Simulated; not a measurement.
## A geometry optimisation of CH3ClSiSn with B3LYP-D3(BJ)/def2-SVP

The starting geometry of this gas-phase singlet was optimised with GFN2-xTB.

```csv
atom,x (Å),y (Å),z (Å)
C,-0.6717,0.5764,0.0335
Cl,0.6762,-0.4848,2.4976
Si,0.7790,1.2637,0.9529
Sn,0.3242,-1.5806,0.1566
H,1.9821,-0.9335,-0.4160
H,-0.8646,1.0327,-0.9338
H,-1.6053,0.5060,0.5888
```

Predict what becomes of its bonds when it is optimised with B3LYP-D3(BJ)/def2-SVP.

New bonds form, giving a structure with Cl2 bridging Si3 and Sn4, H5 bridging Si3 and Sn4, given below by its coordinates. Distances that change by over a tenth: Sn4–H5 (1.87 → 2.11 Å). Contacts that close: Si3–Sn4 (2.99 → 2.84 Å), Si3–H5 (2.85 → 1.69 Å).

The energy falls by 0.48 eV over 13 steps:

| step | E − E(last) (eV) |
| --- | --- |
| 1 | 0.480 |
| 2 | 0.355 |
| 4 | 0.248 |
| 5 | 0.142 |
| 6 | 0.102 |
| 8 | 0.003 |
| 9 | 0.001 |
| 10 | 0.000 |
| 12 | 0.000 |
| 13 | 0.000 |

Final geometry (Å):

```xyz
7

C    -0.6515    0.4582    0.0128
Cl    0.6441   -0.5992    2.4640
Si    1.0575    0.9812    0.7237
Sn    0.1464   -1.6239    0.0371
H     1.7986   -0.3106   -0.0649
H    -0.8821    0.8509   -0.9923
H    -1.4931    0.6231    0.6991
```

Frequencies at the end are all real (lowest 159 cm⁻¹). Atoms past krypton carry core potentials, without spin–orbit terms. Run with an electronic-structure code, 52 s on 1 thread of Arm Neoverse V1, on a shared host.
